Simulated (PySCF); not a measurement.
Compound: C₅H₆O₂.
Z-matrix (Å and degrees, PBE0-D3(BJ)/def2-SVP geometry), rows numbered from 1:
```
O 
C   1  1.4025
C   2  1.4877  1  113.15
C   3  1.3643  2  134.72  1  -121.00
C   4  1.4314  3  106.33  2   179.86
C   5  1.3615  4  105.86  3    -0.33
O   6  1.3503  5  110.31  4     0.40
H   1  0.9637  2  107.21  3   -54.38
H   2  1.1100  1  111.42  3   123.40
H   2  1.0994  1  107.68  3  -119.74
H   4  1.0877  3  126.13  2     0.21
H   5  1.0878  4  127.60  3  -179.98
H   6  1.0868  5  133.40  4  -179.43
```

The calculation used PBE0-D3(BJ)/def2-SVP geometry optimisation, gas phase in PySCF.

Masses are those of the commonest isotopes; rigid-rotor values at the optimised geometry. The values belong to one conformer with, in the numbering `[OH:1][CH2:2][c:3]1[cH:4][cH:5][cH:6][o:7]1`, H–O1–C2–C3 -54°, O1–C2–C3–C4 -121°.

Question: What are A, B and C (cm⁻¹)?

Answer: Ia = 71.13, Ib = 254.10, Ic = 304.02 u·Å²; 505379 MHz·u·Å²/I gives 7105, 1989 and 1662 MHz, that is A = 0.23698, B = 0.06634, C = 0.05545 cm⁻¹.

Question: Classify the top.

Answer: An asymmetric top; Ray's κ = -0.880.

Question: Is it planar, by Δ = Ic − Ia − Ib?

Answer: Not planar: Δ = Ic − Ia − Ib = -21.21 u·Å². For a rigid frame Δ = −2 Σ m c², so Σ m c² = 10.61 u·Å² lies off the ab plane: 2.76 from hydrogen and 7.84 from heavier atoms. The atom farthest from that plane is 1.48 Å away.

Question: Give the other two planar moments, Paa and Pbb, and the rms extents of the mass along the axes.

Answer: Paa = Σ m a² = (Ib + Ic − Ia)/2 = 243.49 and Pbb = Σ m b² = (Ia + Ic − Ib)/2 = 60.53 u·Å². With the mass M = 98.04 u, the rms extents √(P/M) along a, b and c are 1.58, 0.79, 0.33 Å.

Question: Give the coordinates in the principal-axis frame, origin at the centre of mass.

Answer: The sense of each axis is arbitrary; atoms in the order of the calculation.
```csv
atom,mass (u),a (Å),b (Å),c (Å)
O1,15.995,-2.404,0.275,-0.478
C2,12.000,-1.622,-0.453,0.431
C3,12.000,-0.161,-0.319,0.183
C4,12.000,0.849,-1.193,-0.095
C5,12.000,2.038,-0.405,-0.224
C6,12.000,1.653,0.885,-0.021
O7,15.995,0.327,0.945,0.229
H8,1.008,-2.096,1.187,-0.453
H9,1.008,-1.842,-0.162,1.479
H10,1.008,-1.895,-1.514,0.331
H11,1.008,0.754,-2.271,-0.200
H12,1.008,3.044,-0.754,-0.444
H13,1.008,2.185,1.833,-0.026
```

Question: Which lines would a microwave search look for?

Answer: The dipole components are |μa| = 1.38 D, |μb| = 0.23 D, |μc| = 0.70 D. Intensities carry the squares of the components, which stand as 1.00 : 0.03 : 0.25 (a : b : c). Some lines, for components of 0.1 D or more:

| type | branch | J(Ka,Kc) | MHz | lower level (cm⁻¹) |
| --- | --- | --- | --- | --- |
| a | Q | 3(1,2) ← 3(1,3) | 1959 | 0.874 |
| c | Q | 2(1,2) ← 2(0,2) | 4804 | 0.365 |
| b | Q | 2(1,1) ← 2(0,2) | 5784 | 0.365 |
| b | Q | 3(1,2) ← 3(0,3) | 6325 | 0.728 |
| a | R | 2(0,2) ← 1(0,1) | 7287 | 0.122 |
| a | R | 2(1,1) ← 1(1,0) | 7629 | 0.303 |
| b | R | 1(1,1) ← 0(0,0) | 8767 | 0.000 |
| c | R | 1(1,0) ← 0(0,0) | 9094 | 0.000 |
| a | R | 3(0,3) ← 2(0,2) | 10893 | 0.365 |
| a | R | 3(2,1) ← 2(2,0) | 11014 | 1.070 |
| b | R | 2(1,2) ← 1(0,1) | 12092 | 0.122 |
| c | R | 2(1,1) ← 1(0,1) | 13071 | 0.122 |
| c | Q | 3(2,2) ← 3(1,2) | 14867 | 0.939 |
| b | Q | 3(2,1) ← 3(1,2) | 14942 | 0.939 |
| b | R | 3(1,3) ← 2(0,2) | 15259 | 0.365 |
| c | Q | 2(2,1) ← 2(1,1) | 15347 | 0.558 |
| b | Q | 2(2,1) ← 2(1,2) | 16327 | 0.525 |
| b | R | 2(2,1) ← 1(1,0) | 22976 | 0.303 |
| b | R | 2(2,0) ← 1(1,1) | 23318 | 0.292 |
| c | Q | 3(3,1) ← 3(2,1) | 26329 | 1.438 |
| b | Q | 3(3,1) ← 3(2,2) | 26404 | 1.435 |
| c | R | 3(2,2) ← 2(1,2) | 27281 | 0.525 |
| b | R | 3(3,1) ← 2(2,0) | 37343 | 1.070 |
| c | R | 3(3,0) ← 2(2,0) | 37343 | 1.070 |
| c | R | 3(3,1) ← 2(2,1) | 37358 | 1.070 |
| b | R | 3(3,0) ← 2(2,1) | 37358 | 1.070 |

Question: Estimate the classical rotational partition function at 50 K, 200 K and 298.15 K.

Answer: Point group C1, symmetry number σ = 1; q = (√π/σ)·√((kT/h)³/(ABC)), k/h = 20836.6 MHz/K: 12300 at 50 K, 98400 at 200 K, 179000 at 298.15 K.

Stationary, but not proved a minimum. Zero-point vibration and centrifugal distortion are left out.

The PBE0-D3(BJ)/def2-SVP geometry optimisation behind this (13 atoms in its input) took 36 s on one thread (processor not recorded).
